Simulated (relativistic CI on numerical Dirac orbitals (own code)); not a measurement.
**Ds XCVII: computed level list**

Calculated at this level of theory: Dirac-Coulomb-Breit CI, separate exchange-only KLI orbitals for each configuration, model QED, unscaled Slater integrals (own radial code, finite nucleus).

Configurations in the expansion (outside the closed core [Ne]): 3s2 3p2, 3s2 3p 3d, 3s 3p3, 3s2 3d2, 3p4, 3s 3p2 3d, 3p2 3d2, 3s 3p 3d2, 3p3 3d, 3s2 3d 4s, 3s2 3p 4s, 3s2 3d 4p, 3s2 3p 4p, 3s 3p 3d 4s, 3s2 3p 4d, 3p3 4s. Levels of other configurations are missing.

The lowest level is 3s2 3p2 3P_0, with 67 % of that term; Hund's rules for 3s2 3p2 give 3P with J = 0, in agreement.

```tsv
No.	Configuration	Term	J	E (10³ cm⁻¹)	%	Next component (%)	Landé g	Lifetime (s)
1	3s2 3p2	3P	0	0.0	67	33 1S		
2	3s2 3p2	3P	1	21706.3	100		1.471	9.78e-12
3	3s2 3p2	1D	2	21809.4	66	34 3P	1.130	7.57e-11
4	3s 3p3	3P°	2	24334.2	48	22 5S°	1.445	1.27e-11
5	3s 3p3	1P°	1	24604.5	22	20 3D°	1.017	6.32e-14
6	3s2 3p 3d	3F°	2	24624.8	72	19 1D°	0.754	3.00e-11
7	3s2 3p 3d	3D°	1	25392.9	34	22 1P°	0.912	3.68e-15
8	3s 3p2 3d	3D	1	27335.6	49	33 5F	0.460	6.63e-12
9	3s 3p2 3d	3D	2	27446.3	30	17 3F	1.073	5.59e-12
10	3s2 3p 3d	3P°	2	28948.8	48	35 3D°	1.262	3.20e-13
11	3s2 3p 3d	3F°	3	28988.9	46	32 1F°	1.078	3.77e-13
12	3s 3p2 3d	3D	3	31598.6	39	16 5D	1.305	3.72e-13
13	3s 3p2 3d	3D	2	31809.7	27	24 3F	1.030	3.47e-13
14	3s2 3p2	3P	2	43658.4	66	33 1D	1.298	2.28e-12
15	3s2 3p2	1S	0	43932.4	66	33 3P		2.86e-12
16	3s 3p3	3D°	2	45867.8	50	43 5S°	1.484	4.21e-14
17	3s 3p3	3D°	3	46138.8	95	3 3s2 3p 3d 3F°	1.284	6.19e-14
18	3s 3p3	3P°	0	46225.6	75	24 3s2 3p 3d 3P°		4.64e-14
19	3s 3p3	1D°	2	46384.5	44	21 3s2 3p 3d 3D°	1.106	2.05e-14
20	3s 3p3	3P°	1	46435.0	21	20 3s2 3p 3d 3P°	1.208	3.38e-14
21	3s 3p3	3P°	1	46668.0	36	25 3S°	1.297	5.83e-15
22	3s2 3p 3d	3F°	3	46881.0	49	38 1F°	1.049	8.64e-15
23	3s2 3p 3d	3P°	0	47064.5	75	25 3s 3p3 3P°		5.24e-15
24	3s2 3p 3d	3P°	1	47072.2	34	26 3D°	1.129	3.96e-15
25	3s 3p3	1D°	2	47100.8	33	28 3s2 3p 3d 3D°	1.034	3.33e-15
26	3s 3p2 3d	5F	2	48648.7	37	23 3F	1.058	2.38e-13
27	3s 3p2 3d	5D	0	48711.2	77	17 3P		1.22e-12
28	3s 3p2 3d	5D	1	48737.0	47	24 5F	1.066	2.90e-13
29	3s 3p2 3d	5F	3	48816.6	39	36 3F	1.086	2.46e-13
30	3s 3p2 3d	3G	4	49054.3	33	27 3F	1.105	2.87e-12
```

Energies count from the lowest computed level; ° marks odd parity; lifetimes are radiative, by E1, M1, E2, M2 decay to levels of this space only.

The mean weight of the leading LS term, summed over parents, in these 30 levels is 51 %, and that of the leading jj configuration (from the same eigenvectors) 89 %, so jj coupling describes them better and the LS labels are nominal.

At this charge energies of transitions that change n are usually good to better than 1 %, and those within a shell (Δn = 0) to a few per cent.

LS names give the leading component of a level, which can be under half, so a name can repeat, a term be missing and a line seem to break the LS rules.

Timing: the calculation behind this needed 0.77 s of wall time on one thread (processor not recorded).
